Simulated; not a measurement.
This singlet lies 2.06 eV below the relaxed triplet at the level frozen-core CCSD(T)/cc-pVTZ // B3LYP-D3(BJ)/def2-TZVP.

Species: CClGeN, SMILES `N#[C][Ge][Cl]` (lower singlet) (charge 0, multiplicity 1).

Task: Give a relaxed geometry from B3LYP-D3(BJ)/def2-TZVP.

Result: the end point of this relaxation (outside a Z-matrix the atoms follow the SMILES, hydrogens last).
Cartesian coordinates (Å) in one orientation:
```xyz
4

N     -1.936    -0.418     0.095
C     -0.896     0.033    -0.132
Ge     0.780     1.067    -0.489
Cl     2.052    -0.682    -0.836
```
